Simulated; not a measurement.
The gradient vanishes at this geometry of CH9NSi2 (drawn as N[SiH2]C[SiH3]).

```xyz
13

N      1.8387    -0.8884    -0.0931
Si     0.3796    -0.7813    -1.0300
C     -1.0499    -0.3307     0.1057
Si    -0.8951     1.3443     0.9498
H      2.6276    -1.3916    -0.4910
H      2.1674    -0.0669     0.4090
H      0.3946     0.2256    -2.1496
H      0.1938    -2.1323    -1.6486
H     -1.9792    -0.3284    -0.4886
H     -1.1505    -1.1135     0.8747
H     -0.8924     2.4428    -0.0669
H     -2.0209     1.5891     1.9060
H      0.3864     1.4312     1.7227
```
Charge 0, spin multiplicity 1.

**Question.** A frequency calculation with PBE/def2-TZVP, restricted as run follows. What does it show?

**Answer.** Minimum. Modes (cm⁻¹): 69, 107, 135, 183, 274, 419, 471, 529, 543, 636, 694, 742 (the lowest ones).
